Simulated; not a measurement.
Input:

Input:
```yaml
crystal:
  periodic: [false, false, false]
  atoms:
    - {symbol: Sn, position_ang: [-0.26688993, 0.12455399, -0.09800237]}
    - {symbol: O, position_ang: [1.62770118, -0.57396192, 0.51432448]}
    - {symbol: H, position_ang: [-1.13628801, -0.36346601, 1.42130985]}
    - {symbol: H, position_ang: [-0.76682618, -1.41584919, -0.92234937]}
    - {symbol: H, position_ang: [2.22600130, 0.14331082, 0.28656241]}
basis:
  gaussian:
    orbitals: def2-TZVPD
hamiltonian:
  xc: {name: HSE06}
total_charge: -1
output: {forces: true}
```

Q: What final total energy does it print?

A: -291.31614 Eh (HSE06/def2-TZVPD). The basis has 123 functions.

It need not be the lowest isomer of its formula. Whether it binds its extra electron was not tested at this geometry.
